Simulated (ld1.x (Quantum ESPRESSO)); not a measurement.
## Scattering properties, TM potential for actinium (Ac)

```
Element                 : actinium (Ac)
Generator               : ld1.x (Quantum ESPRESSO) 7.5
Type                    : norm-conserving Troullier–Martins (Kleinman–Bylander form)
Functional              : LDA (PZ)
Relativity              : fully relativistic
Frozen core             : [Xe] 4f14 5d10
Valence charge          : 11
Reference configuration : 6s2 6p6 6d1 7s2 7p0
Partial waves           : 6s (bound): rc 2.15 bohr; 6d (bound): rc 4.05 bohr; 5f channel at 0.2 Ry: rc 3.90 bohr; 6p (bound): rc 2.85 bohr
Local potential         : the p channel
Core correction         : none
```

Open shells are filled in proportion to 2j + 1 (rel_dist='average').

Occupied shells without a wave of their own: 7s. They enter only through the test configuration that unscreens the potential.

The phase is arctan(r·u′/u) with u = r·R(r), unwrapped; energies in Ry, scanned from -5 to 5 Ry. A pole is an energy at which the radial function vanishes at the test radius. The pseudo phase is shifted by a multiple of π to meet the all-electron one at the reference energy, and phase errors are pseudo minus all-electron; the curves can meet again beyond the range given. Levels narrower than the energy grid can be missing from the lists of poles. n/a: not evaluated, since a narrow level or a reset projector energy made the automatic matching unsafe.

| channel | radius (bohr) | reference energy (Ry) | poles, all-electron | poles, pseudo | unbroken range about the reference energy with phases within 0.05 rad | phase error 1 Ry above the reference energy (rad) |
| --- | --- | --- | --- | --- | --- | --- |
| s | 4.39 | -2.98 | 0.36, 3.70 | -0.15, 1.48, 4.92 | n/a | n/a |
| p1/2 | 4.39 | -1.86 | -1.84, 0.92, 4.42 | -1.47, 0.99, 3.96 | not even at the reference energy | -3.112 |
| p3/2 | 4.39 | -1.36 | -1.33, 1.27, 4.96 | -1.47, 0.99, 3.96 | not even at the reference energy | -0.055 |
| d3/2 | 4.39 | -0.19 | 0.05, 2.51 | 0.07, 2.37 | not even at the reference energy | -0.010 |
| d5/2 | 4.39 | -0.16 | 0.12, 2.61 | 0.13, 2.43 | not even at the reference energy | -0.013 |
| f5/2 | 4.39 | 0.20 | 0.03, 1.77, 4.73 | -0.03, 1.03, 4.14 | 0.1 to 0.4 | -0.322 |
| f7/2 | 4.39 | 0.20 | 0.07, 1.80, 4.77 | 0.05, 1.04, 3.87 | 0.1 to 0.4 | -0.337 |

A Bessel basis up to 400 Ry misses an occupied level by 0.85 Ry, so cutoffs and ghosts were not judged. The potential misses its own reference levels by up to 5.0 eV, so it is not fit for use.

Phases in the d5/2 channel:

```json
{"E (Ry)": "-5.00", "all-electron": "1.468", "pseudo": "1.468"}
{"E (Ry)": "-4.74", "all-electron": "1.465", "pseudo": "1.465"}
{"E (Ry)": "-4.48", "all-electron": "1.461", "pseudo": "1.462"}
{"E (Ry)": "-4.22", "all-electron": "1.458", "pseudo": "1.458"}
{"E (Ry)": "-3.96", "all-electron": "1.454", "pseudo": "1.454"}
{"E (Ry)": "-3.70", "all-electron": "1.450", "pseudo": "1.450"}
{"E (Ry)": "-3.44", "all-electron": "1.445", "pseudo": "1.445"}
{"E (Ry)": "-3.18", "all-electron": "1.440", "pseudo": "1.440"}
{"E (Ry)": "-2.92", "all-electron": "1.434", "pseudo": "1.434"}
{"E (Ry)": "-2.66", "all-electron": "1.427", "pseudo": "1.427"}
{"E (Ry)": "-2.40", "all-electron": "1.419", "pseudo": "1.419"}
{"E (Ry)": "-2.14", "all-electron": "1.409", "pseudo": "1.409"}
{"E (Ry)": "-1.88", "all-electron": "1.396", "pseudo": "1.397"}
{"E (Ry)": "-1.62", "all-electron": "1.381", "pseudo": "1.381"}
{"E (Ry)": "-1.36", "all-electron": "1.360", "pseudo": "1.360"}
{"E (Ry)": "-1.10", "all-electron": "1.329", "pseudo": "1.330"}
{"E (Ry)": "-0.84", "all-electron": "1.278", "pseudo": "1.280"}
{"E (Ry)": "-0.58", "all-electron": "1.167", "pseudo": "1.173"}
{"E (Ry)": "-0.32", "all-electron": "0.631", "pseudo": "0.683"}
{"E (Ry)": "-0.06", "all-electron": "-1.332", "pseudo": "-1.304"}
{"E (Ry)": "0.20", "all-electron": "-1.629", "pseudo": "-1.622"}
{"E (Ry)": "0.46", "all-electron": "-1.758", "pseudo": "-1.756"}
{"E (Ry)": "0.72", "all-electron": "-1.909", "pseudo": "-1.913"}
{"E (Ry)": "0.98", "all-electron": "-2.270", "pseudo": "-2.317"}
{"E (Ry)": "1.24", "all-electron": "-3.559", "pseudo": "-3.724"}
{"E (Ry)": "1.50", "all-electron": "-4.316", "pseudo": "-4.373"}
{"E (Ry)": "1.76", "all-electron": "-4.518", "pseudo": "-4.551"}
{"E (Ry)": "2.02", "all-electron": "-4.609", "pseudo": "-4.635"}
{"E (Ry)": "2.28", "all-electron": "-4.664", "pseudo": "-4.688"}
{"E (Ry)": "2.54", "all-electron": "-4.703", "pseudo": "-4.730"}
{"E (Ry)": "2.80", "all-electron": "-4.737", "pseudo": "-4.770"}
{"E (Ry)": "3.06", "all-electron": "-4.769", "pseudo": "-4.817"}
{"E (Ry)": "3.32", "all-electron": "-4.806", "pseudo": "-4.885"}
{"E (Ry)": "3.58", "all-electron": "-4.853", "pseudo": "-5.026"}
{"E (Ry)": "3.84", "all-electron": "-4.931", "pseudo": "-5.602"}
{"E (Ry)": "4.10", "all-electron": "-5.104", "pseudo": "-7.247"}
{"E (Ry)": "4.36", "all-electron": "-5.826", "pseudo": "-7.606"}
{"E (Ry)": "4.62", "all-electron": "-7.254", "pseudo": "-7.714"}
{"E (Ry)": "4.88", "all-electron": "-7.583", "pseudo": "-7.768"}
```

Timing: the run behind this took 2.9 s on one thread (processor not recorded).
